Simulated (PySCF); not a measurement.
**Tb(IV) with different ligands**

Computed with PySCF 2.14.0, PBE0, def2-SVP on the ligands, density fitting, scalar-relativistic core potentials, no spin-orbit coupling, vacuum. The metal has lcecp-2-SVP with ECP53. Each complex is relaxed within the symmetry of a template of the same shape. Distances are means of the shortest metal–ligand contacts, charges and spins Mulliken's; removal energies are rigid, with the ligand's formal charge and no counterpoise, so too large; for an anion taken off a cation in vacuum most of it is the attraction of opposite charges, and multiply charged cations can part far more cheaply with an electron moved from ligand to metal. lcecp potentials hold a fixed number of 4f electrons in the core, out of states, spins and gaps.

| complex | point group | M–first ligand (Å) | charge on M (e) | removal of one first-named ligand (eV) | strongest infrared band, degenerate modes summed (cm⁻¹) | unstable modes (below −25 cm⁻¹) |
| --- | --- | --- | --- | --- | --- | --- |
| [Tb(BH4)2]2+ | C2 | 1.999 | 1.34 | 22.62 | 2029 | 0 |
| [Tb(SH)2]2+ | C2v | 2.358 | 1.41 | 23.17 | 2565 | 0 |

**Question.** Order these by the energy to remove one first-named ligand, lowest first.
A. [Tb(CH3)2]2+
B. [TbF2]2+
C. [TbI2]2+
D. [Tb(NH2)2]2+
E. [Tb(OCH3)2]2+

**Answer.** C (20.56), A (25.02), E (25.73), D (26.87), B (26.92).

**Question.** What else do they give?

**Answer.** 
```
      complex  point group  M–first ligand (Å)  charge on M (e)  removal of one first-named ligand (eV)  strongest infrared band, degenerate modes summed (cm⁻¹)    unstable modes (below −25 cm⁻¹)
     [TbI2]2+          C2v               2.614             1.23                                   20.56                                                      256                                  0
 [Tb(CH3)2]2+           C2               2.114             1.59                                   25.02                                                     2922  0 (lowest -18 cm⁻¹, within noise)
 [Tb(NH2)2]2+          C2v               1.965             1.66                                   26.87                                                     3385                                  0
     [TbF2]2+          C2v               1.840             2.26                                   26.92                                                      794                                  0
[Tb(OCH3)2]2+           C2               1.861             1.83                                   25.73                                                        –                           2 (soft)
```

Members with unstable modes aren't minima as they stand: saddle points kept by symmetry or, where the modes are soft, flat surfaces and noise. Moved off a saddle point of the template and relaxed again: [Tb(CH3)2]2+, [Tb(NH2)2]2+, [Tb(OCH3)2]2+. One start shape was tried for each, so a minimum needn't be the lowest isomer. Oxidation states forced by the potential, rare, strongly oxidising or of another configuration in reality: [TbI2]2+, [Tb(CH3)2]2+, [Tb(BH4)2]2+, [Tb(NH2)2]2+, [TbF2]2+, [Tb(OCH3)2]2+, [Tb(SH)2]2+.

Time and hardware: 28 timed runs behind this (inputs of 3 to 11 atoms) needed 0.2 s to 3.3 min of wall time each (median 19 s), on 2 threads of various Arm Neoverse and Intel Xeon processors. The hosts were shared with other jobs, which can slow a run.
